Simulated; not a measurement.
`C[CH]([AlH2])BF`. Charge 0, multiplicity 1.

| atom | x (Å) | y (Å) | z (Å) |
| --- | --- | --- | --- |
| C1 | 1.2669 | -0.2736 | -0.7186 |
| C2 | -0.0927 | -0.4295 | -0.0387 |
| Al3 | -1.3281 | 1.0580 | -0.4743 |
| B4 | -0.1541 | -0.5614 | 1.4771 |
| F5 | 0.8682 | -0.1470 | 2.2340 |
| H6 | 1.8814 | 0.4568 | -0.1888 |
| H7 | 1.1943 | 0.0600 | -1.7572 |
| H8 | 1.8197 | -1.2171 | -0.7183 |
| H9 | -0.7201 | -1.2234 | -0.4811 |
| H10 | -2.8576 | 0.9821 | -0.0659 |
| H11 | -0.7579 | 2.2602 | -1.3376 |
| H12 | -1.1201 | -0.9650 | 2.0693 |

(1) Give the diagnostics of a CCSD(T)/def2-TZVPP run (frozen core, the Gaussian-basis code of the program). (Estimate.)

Results:

(1) The calculation gave: T1 = 0.0118, largest single amplitude 0.023, largest double 0.019, (T) share of the correlation energy 3.4 %, 9 CCSD cycles. The RHF solution is stable towards an unrestricted one. T1 lies under the customary mark of 0.02 for closed shells.
